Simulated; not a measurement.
Nudged elastic band run: Cl$_{2}$H$_{6}$O$_{2}$W

Input file:

```yaml
crystal:
  periodic: [false, false, false]
  atoms:
    - { symbol: W, position_ang: [-0.088547, -0.060437, 0.018646] }
    - { symbol: H, position_ang: [0.216184, 0.276798, 1.652751] }
    - { symbol: Cl, position_ang: [1.804283, -1.414059, 0.642062] }
    - { symbol: Cl, position_ang: [-1.590491, 1.675937, 0.629585] }
    - { symbol: H, position_ang: [-1.646812, -0.596976, -0.345047] }
    - { symbol: H, position_ang: [-0.472987, -1.672827, -0.311348] }
    - { symbol: O, position_ang: [0.552744, 0.620499, -1.583204] }
    - { symbol: H, position_ang: [1.236483, 1.328866, -1.547776] }
    - { symbol: O, position_ang: [1.770523, 1.605678, 0.473293] }
    - { symbol: H, position_ang: [2.338379, 0.903298, 0.874158] }
    - { symbol: H, position_ang: [1.48454, 2.171826, 1.218181] }
basis:
  gaussian: { orbitals: def2-SVP }
hamiltonian:
  xc: pbe
neb:
  order_check: false
  images: 7
  f_tol: 0.05
  max_iterations: 60
  final_atoms:
    - { symbol: W, position_ang: [0.14261701, 0.47448989, -0.66537306] }
    - { symbol: H, position_ang: [1.20208497, 1.0327769, 4.27718526] }
    - { symbol: Cl, position_ang: [2.41447691, -0.38628854, -1.04470125] }
    - { symbol: Cl, position_ang: [-1.2896514, 2.31614532, -0.80911935] }
    - { symbol: H, position_ang: [-1.33438225, -0.09905479, -0.08261227] }
    - { symbol: H, position_ang: [0.04866845, -1.13440488, -0.15928263] }
    - { symbol: O, position_ang: [0.00536779, 0.01404651, -2.46477617] }
    - { symbol: H, position_ang: [0.70815206, -0.3724198, -3.02715612] }
    - { symbol: O, position_ang: [0.95328003, 1.01778585, 0.92434612] }
    - { symbol: H, position_ang: [1.88644655, 0.87143258, 1.18479719] }
    - { symbol: H, position_ang: [0.86723888, 1.10409396, 3.58799328] }
  initial_path:
    images:
      - { positions_ang: [[-0.088547, -0.060437, 0.018646], [0.216184, 0.276798, 1.652751], [1.804283, -1.414059, 0.642062], [-1.590491, 1.675937, 0.629585], [-1.646812, -0.596976, -0.345047], [-0.472987, -1.672827, -0.311348], [0.552744, 0.620499, -1.583204], [1.236483, 1.328866, -1.547776], [1.770523, 1.605678, 0.473293], [2.338379, 0.903298, 0.874158], [1.48454, 2.171826, 1.218181]] }
      - { positions_ang: [[-0.06493178, -0.04382978, 0.00586033], [0.1402323, 0.19776118, 1.7482862], [1.95157604, -1.06192353, 0.50036465], [-1.1891063, 1.85580044, 0.47726874], [-1.66318816, -0.44416337, -0.28629886], [-0.35490512, -1.68301413, -0.25113774], [0.43795208, 0.47749563, -1.67991528], [1.08713578, 1.20803161, -1.72718529], [1.69050341, 1.58339514, 0.54826491], [2.29243518, 0.9396057, 0.98702973], [1.27659558, 1.80944411, 1.39876362]] }
      - { positions_ang: [[-0.04131656, -0.02722256, -0.00692533], [0.06428059, 0.11872435, 1.8438214], [2.09886908, -0.70978807, 0.35866729], [-0.7877216, 2.03566388, 0.32495249], [-1.67956433, -0.29135074, -0.22755072], [-0.23682324, -1.69320125, -0.19092748], [0.32316015, 0.33449227, -1.77662657], [0.93778857, 1.08719722, -1.90659459], [1.61048381, 1.56111227, 0.62323682], [2.24649136, 0.97591341, 1.09990145], [1.06865117, 1.44706222, 1.57934623]] }
      - { positions_ang: [[-0.01770134, -0.01061534, -0.019711], [-0.01167111, 0.03968753, 1.9393566], [2.24616212, -0.3576526, 0.21696994], [-0.3863369, 2.21552732, 0.17263623], [-1.69594049, -0.13853811, -0.16880259], [-0.11874136, -1.70338838, -0.13071722], [0.20836823, 0.1914889, -1.87333785], [0.78844135, 0.96636283, -2.08600388], [1.53046422, 1.53882941, 0.69820873], [2.20054754, 1.01222111, 1.21277318], [0.86070675, 1.08468033, 1.75992885]] }
      - { positions_ang: [[0.00591388, 0.00599188, -0.03249666], [-0.08762282, -0.03934929, 2.0348918], [2.39345516, -0.00551713, 0.07527259], [0.0150478, 2.39539075, 0.02031997], [-1.71231666, 0.01427452, -0.11005445], [-0.00065948, -1.71357551, -0.07050696], [0.0935763, 0.04848554, -1.97004914], [0.63909413, 0.84552844, -2.26541317], [1.45044462, 1.51654654, 0.77318064], [2.15460372, 1.04852881, 1.3256449], [0.65276233, 0.72229844, 1.94051147]] }
      - { positions_ang: [[0.04008967, 0.12311638, -0.19071576], [0.23480413, 0.22868226, 2.59546517], [2.39871059, -0.10070998, -0.20472087], [-0.311127, 2.3755794, -0.18703986], [-1.61783306, -0.01405781, -0.1031939], [0.0116725, -1.56878285, -0.09270088], [0.07152417, 0.03987578, -2.09373089], [0.65635861, 0.54104138, -2.45584891], [1.32615347, 1.39185637, 0.81097201], [2.08756443, 1.00425476, 1.29043298], [0.70638147, 0.81774732, 2.35238192]] }
      - { positions_ang: [[0.07426545, 0.24024088, -0.34893486], [0.55723108, 0.4967138, 3.15603853], [2.40396603, -0.19590283, -0.48471433], [-0.6373018, 2.35576804, -0.39439969], [-1.52334945, -0.04239014, -0.09633336], [0.02400448, -1.42399019, -0.11489479], [0.04947205, 0.03126602, -2.21741265], [0.6736231, 0.23655432, -2.64628465], [1.20186233, 1.2671662, 0.84876338], [2.02052513, 0.9599807, 1.25522105], [0.76000061, 0.9131962, 2.76425237]] }
      - { positions_ang: [[0.10844123, 0.35736538, -0.50715396], [0.87965803, 0.76474535, 3.7166119], [2.40922147, -0.29109569, -0.76470779], [-0.9634766, 2.33595668, -0.60175952], [-1.42886585, -0.07072247, -0.08947282], [0.03633647, -1.27919753, -0.13708871], [0.02741992, 0.02265627, -2.34109441], [0.69088758, -0.06793274, -2.83672038], [1.07757118, 1.14247603, 0.88655475], [1.95348584, 0.91570664, 1.22000912], [0.81361974, 1.00864508, 3.17612283]] }
      - { positions_ang: [[0.14261701, 0.47448989, -0.66537306], [1.20208497, 1.0327769, 4.27718526], [2.41447691, -0.38628854, -1.04470125], [-1.2896514, 2.31614532, -0.80911935], [-1.33438225, -0.09905479, -0.08261227], [0.04866845, -1.13440488, -0.15928263], [0.00536779, 0.01404651, -2.46477617], [0.70815206, -0.3724198, -3.02715612], [0.95328003, 1.01778585, 0.92434612], [1.88644655, 0.87143258, 1.18479719], [0.86723888, 1.10409396, 3.58799328]] }
```

Run as:

```bash
$ dft run input.yaml --threads 4 --pin off --max-ram 5120MiB --backend cpu --events-out ev --progress --plain --runs-dir out
```

Output, in part (warnings, iteration lines):

```
NEB end point (image 0): max|allowed force component| = 2.778e-2 eV/Å (the criterion of neb.relax_end_points is 1.000e-2)
NEB end point (image 8): max|allowed force component| = 2.333e-2 eV/Å (the criterion of neb.relax_end_points is 1.000e-2)
NEB iter   1: max|band force component| = 1.517e1 eV/Å  barrier→ = 10.4024 eV  barrier← = 10.9603 eV  Δτ_max = 0.2000 Å  (837 SCF iters)
NEB iter   2: max|band force component| = 5.607e0 eV/Å  barrier→ = 7.0966 eV  barrier← = 7.6545 eV  Δτ_max = 0.2000 Å  (342 SCF iters)
NEB iter   3: max|band force component| = 3.994e0 eV/Å  barrier→ = 5.0745 eV  barrier← = 5.6323 eV  Δτ_max = 0.2000 Å  (303 SCF iters)
NEB iter   4: max|band force component| = 4.140e0 eV/Å  barrier→ = 2.6865 eV  barrier← = 3.2444 eV  Δτ_max = 0.2000 Å  (283 SCF iters)
NEB iter   5: max|band force component| = 1.872e0 eV/Å  barrier→ = 1.0615 eV  barrier← = 1.6193 eV  Δτ_max = 0.2000 Å  (272 SCF iters)
NEB iter   6: max|band force component| = 1.176e0 eV/Å  barrier→ = 0.8987 eV  barrier← = 1.4566 eV  Δτ_max = 0.2000 Å  (257 SCF iters)
NEB iter   7: max|band force component| = 1.166e0 eV/Å  barrier→ = 0.8859 eV  barrier← = 1.4438 eV  Δτ_max = 0.1993 Å  (255 SCF iters)
NEB iter   8: max|band force component| = 8.296e-1 eV/Å  barrier→ = 0.8935 eV  barrier← = 1.4514 eV  Δτ_max = 0.1995 Å  (261 SCF iters)
NEB iter   9: max|band force component| = 7.753e-1 eV/Å  barrier→ = 0.9186 eV  barrier← = 1.4765 eV  Δτ_max = 0.2000 Å  (253 SCF iters)
NEB iter  10: max|band force component| = 9.143e-1 eV/Å  barrier→ = 1.0755 eV  barrier← = 1.6334 eV  Δτ_max = 0.1010 Å  (265 SCF iters)
NEB iter  11: max|band force component| = 1.335e0 eV/Å  barrier→ = 0.9780 eV  barrier← = 1.5358 eV  Δτ_max = 0.0503 Å  (249 SCF iters)
NEB iter  12: max|band force component| = 1.417e0 eV/Å  barrier→ = 0.8840 eV  barrier← = 1.4419 eV  Δτ_max = 0.0505 Å  (232 SCF iters)
NEB iter  13: max|band force component| = 1.486e0 eV/Å  barrier→ = 0.7389 eV  barrier← = 1.2967 eV  Δτ_max = 0.1002 Å  (233 SCF iters)
NEB iter  14: max|band force component| = 1.146e0 eV/Å  barrier→ = 0.6112 eV  barrier← = 1.1690 eV  Δτ_max = 0.0505 Å  (241 SCF iters)
NEB iter  15: max|band force component| = 1.111e0 eV/Å  barrier→ = 0.5475 eV  barrier← = 1.1054 eV  Δτ_max = 0.1012 Å  (235 SCF iters)
NEB iter  16: max|band force component| = 9.919e-1 eV/Å  barrier→ = 0.4841 eV  barrier← = 1.0419 eV  Δτ_max = 0.2000 Å  (238 SCF iters)
NEB iter  17: max|band force component| = 1.853e0 eV/Å  barrier→ = 0.4725 eV  barrier← = 1.0304 eV  Δτ_max = 0.1011 Å  (253 SCF iters)
NEB iter  18: max|band force component| = 1.684e0 eV/Å  barrier→ = 0.5431 eV  barrier← = 1.1009 eV  Δτ_max = 0.2000 Å  (244 SCF iters)
NEB iter  19: max|band force component| = 1.642e0 eV/Å  barrier→ = 0.6685 eV  barrier← = 1.2263 eV  Δτ_max = 0.1994 Å  (260 SCF iters)
NEB iter  20: max|band force component| = 1.420e0 eV/Å  barrier→ = 0.7877 eV  barrier← = 1.3456 eV  Δτ_max = 0.2000 Å  (253 SCF iters)
NEB iter  21: max|band force component| = 7.678e-1 eV/Å  barrier→ = 0.8776 eV  barrier← = 1.4355 eV  Δτ_max = 0.2000 Å  (261 SCF iters)
NEB iter  22: max|band force component| = 6.785e-1 eV/Å  barrier→ = 1.0209 eV  barrier← = 1.5787 eV  Δτ_max = 0.2000 Å  (253 SCF iters)
NEB iter  23: max|band force component| = 1.611e0 eV/Å  barrier→ = 1.3103 eV  barrier← = 1.8682 eV  Δτ_max = 0.1003 Å  (255 SCF iters)
NEB iter  24: max|band force component| = 7.923e-1 eV/Å  barrier→ = 1.3906 eV  barrier← = 1.9485 eV  Δτ_max = 0.2000 Å  (247 SCF iters)
NEB iter  25: max|band force component| = 5.574e-1 eV/Å  barrier→ = 1.3895 eV  barrier← = 1.9473 eV  Δτ_max = 0.2000 Å  (253 SCF iters)
NEB iter  26: max|band force component| = 6.136e-1 eV/Å  barrier→ = 1.5134 eV  barrier← = 2.0712 eV  Δτ_max = 0.1034 Å  (265 SCF iters)
NEB iter  27: max|band force component| = 7.988e-1 eV/Å  barrier→ = 1.5955 eV  barrier← = 2.1534 eV  Δτ_max = 0.0506 Å  (244 SCF iters)
NEB iter  28: max|band force component| = 6.976e-1 eV/Å  barrier→ = 1.6077 eV  barrier← = 2.1655 eV  Δτ_max = 0.1016 Å  (232 SCF iters)
NEB iter  29: max|band force component| = 8.104e-1 eV/Å  barrier→ = 1.6673 eV  barrier← = 2.2252 eV  Δτ_max = 0.2000 Å  (246 SCF iters)
NEB iter  30: max|band force component| = 9.697e-1 eV/Å  barrier→ = 1.7930 eV  barrier← = 2.3508 eV  Δτ_max = 0.2000 Å  (251 SCF iters)
NEB iter  31: max|band force component| = 1.328e0 eV/Å  barrier→ = 1.9662 eV  barrier← = 2.5241 eV  Δτ_max = 0.0999 Å  (252 SCF iters)
NEB iter  32: max|band force component| = 1.439e0 eV/Å  barrier→ = 1.9473 eV  barrier← = 2.5052 eV  Δτ_max = 0.1003 Å  (246 SCF iters)
NEB iter  33: max|band force component| = 1.335e0 eV/Å  barrier→ = 1.8269 eV  barrier← = 2.3847 eV  Δτ_max = 0.2000 Å  (243 SCF iters)
NEB iter  34: max|band force component| = 1.684e0 eV/Å  barrier→ = 1.6824 eV  barrier← = 2.2402 eV  Δτ_max = 0.2000 Å  (252 SCF iters)
NEB iter  35: max|band force component| = 1.500e0 eV/Å  barrier→ = 1.4833 eV  barrier← = 2.0412 eV  Δτ_max = 0.2000 Å  (253 SCF iters)
NEB iter  36: max|band force component| = 1.125e0 eV/Å  barrier→ = 1.2008 eV  barrier← = 1.7587 eV  Δτ_max = 0.2000 Å  (241 SCF iters)
NEB iter  37: max|band force component| = 9.306e-1 eV/Å  barrier→ = 0.8565 eV  barrier← = 1.4144 eV  Δτ_max = 0.2000 Å  (269 SCF iters)
NEB iter  38: max|band force component| = 9.252e-1 eV/Å  barrier→ = 0.8461 eV  barrier← = 1.4039 eV  Δτ_max = 0.2000 Å  (260 SCF iters)
NEB iter  39: max|band force component| = 9.222e-1 eV/Å  barrier→ = 0.8592 eV  barrier← = 1.4170 eV  Δτ_max = 0.2000 Å  (258 SCF iters)
NEB iter  40: max|band force component| = 8.512e-1 eV/Å  barrier→ = 0.8092 eV  barrier← = 1.3671 eV  Δτ_max = 0.2000 Å  (255 SCF iters)
NEB iter  41: max|band force component| = 8.785e-1 eV/Å  barrier→ = 0.5621 eV  barrier← = 1.1200 eV  Δτ_max = 0.1013 Å  (253 SCF iters)
NEB iter  42: max|band force component| = 7.904e-1 eV/Å  barrier→ = 0.5091 eV  barrier← = 1.0669 eV  Δτ_max = 0.1012 Å  (249 SCF iters)
NEB iter  43: max|band force component| = 5.624e-1 eV/Å  barrier→ = 0.4907 eV  barrier← = 1.0486 eV  Δτ_max = 0.1002 Å  (251 SCF iters)
NEB iter  44: max|band force component| = 5.506e-1 eV/Å  barrier→ = 0.5342 eV  barrier← = 1.0920 eV  Δτ_max = 0.1016 Å  (250 SCF iters)
NEB iter  45: max|band force component| = 4.469e-1 eV/Å  barrier→ = 0.6600 eV  barrier← = 1.2178 eV  CI = image 4  Δτ_max = 0.1015 Å  (252 SCF iters)
NEB iter  46: max|band force component| = 4.647e-1 eV/Å  barrier→ = 0.5632 eV  barrier← = 1.1211 eV  CI = image 4  Δτ_max = 0.1003 Å  (239 SCF iters)
NEB iter  47: max|band force component| = 4.549e-1 eV/Å  barrier→ = 0.4641 eV  barrier← = 1.0219 eV  CI = image 4  Δτ_max = 0.1016 Å  (242 SCF iters)
NEB iter  48: max|band force component| = 4.610e-1 eV/Å  barrier→ = 0.3797 eV  barrier← = 0.9376 eV  CI = image 4  Δτ_max = 0.1961 Å  (234 SCF iters)
NEB iter  49: max|band force component| = 4.526e-1 eV/Å  barrier→ = 0.2777 eV  barrier← = 0.8356 eV  CI = image 4  Δτ_max = 0.1978 Å  (240 SCF iters)
NEB iter  50: max|band force component| = 6.491e-1 eV/Å  barrier→ = 0.1854 eV  barrier← = 0.7433 eV  CI = image 4  Δτ_max = 0.1964 Å  (246 SCF iters)
NEB iter  51: max|band force component| = 1.075e0 eV/Å  barrier→ = 0.3176 eV  barrier← = 0.8755 eV  CI = image 4  Δτ_max = 0.0999 Å  (240 SCF iters)
NEB iter  52: max|band force component| = 1.119e0 eV/Å  barrier→ = 0.2844 eV  barrier← = 0.8422 eV  CI = image 4  Δτ_max = 0.2000 Å  (231 SCF iters)
NEB iter  53: max|band force component| = 9.282e-1 eV/Å  barrier→ = 0.2532 eV  barrier← = 0.8110 eV  CI = image 3  Δτ_max = 0.2000 Å  (258 SCF iters)
NEB iter  54: max|band force component| = 5.980e-1 eV/Å  barrier→ = 0.4087 eV  barrier← = 0.9665 eV  CI = image 3  Δτ_max = 0.2000 Å  (264 SCF iters)
NEB iter  55: max|band force component| = 8.279e-1 eV/Å  barrier→ = 0.5145 eV  barrier← = 1.0723 eV  CI = image 3  Δτ_max = 0.1008 Å  (246 SCF iters)
NEB iter  56: max|band force component| = 2.688e0 eV/Å  barrier→ = 0.5650 eV  barrier← = 1.1228 eV  CI = image 3  Δτ_max = 0.0505 Å  (252 SCF iters)
NEB iter  57: max|band force component| = 5.679e-1 eV/Å  barrier→ = 0.5876 eV  barrier← = 1.1454 eV  CI = image 3  Δτ_max = 0.1024 Å  (232 SCF iters)
NEB iter  58: max|band force component| = 5.154e-1 eV/Å  barrier→ = 0.6309 eV  barrier← = 1.1887 eV  CI = image 3  Δτ_max = 0.1981 Å  (244 SCF iters)
NEB iter  59: max|band force component| = 5.437e-1 eV/Å  barrier→ = 0.7415 eV  barrier← = 1.2994 eV  CI = image 3  Δτ_max = 0.2000 Å  (242 SCF iters)
NEB iter  60: max|band force component| = 6.535e-1 eV/Å  barrier→ = 0.7903 eV  barrier← = 1.3482 eV  CI = image 3  Δτ_max = 0.1999 Å  (257 SCF iters)
Error: NEB band did not converge after 60 iterations: max|band force component| = 6.54e-1 eV/Å (threshold 5.0e-2); raise `neb.max_iterations` in a new run, which can start from the last band evaluated (`neb.initial_path`, with `crystal.atoms` and `neb.final_atoms` set to its first and last images), …
```

The run ended unconverged. The band didn't meet its force threshold, so its energies are provisional: the largest band force was still 0.65 eV/Å, and over the last iterations the top moved between 0.63 and 0.79 eV. Neighbouring images lie up to 2.3 Å apart, so the band is torn or far too coarse. The orbitals stay closed-shell, which can raise the energy where a bond breaks towards radicals; this wasn't checked here.

Final band (atoms are numbered from 1 in the order of the input):

```tsv
image	path coordinate (Å)	energy (kcal/mol)	W1–H2 (Å)	O9–H11 (Å)	H2–H11 (Å)
0	0.00	0.0	1.70	0.98	2.32
1	2.31	4.6	1.70	0.99	3.17
2	4.61	1.7	1.71	0.98	2.28
3	6.91	18.2	1.90	1.19	1.10
4	9.23	-1.7	3.41	2.68	0.77
5	11.54	0.3	4.09	3.34	0.77
6	13.80	-0.4	4.77	2.65	0.77
7	16.07	-11.5	4.88	2.50	0.77
8	18.33	-12.9	5.09	2.67	0.77
```

The run took 4.8 min on 4 threads of AMD EPYC 9R45 96-Core Processor (Zen 5) (shared host), peak memory 0.33 GiB.
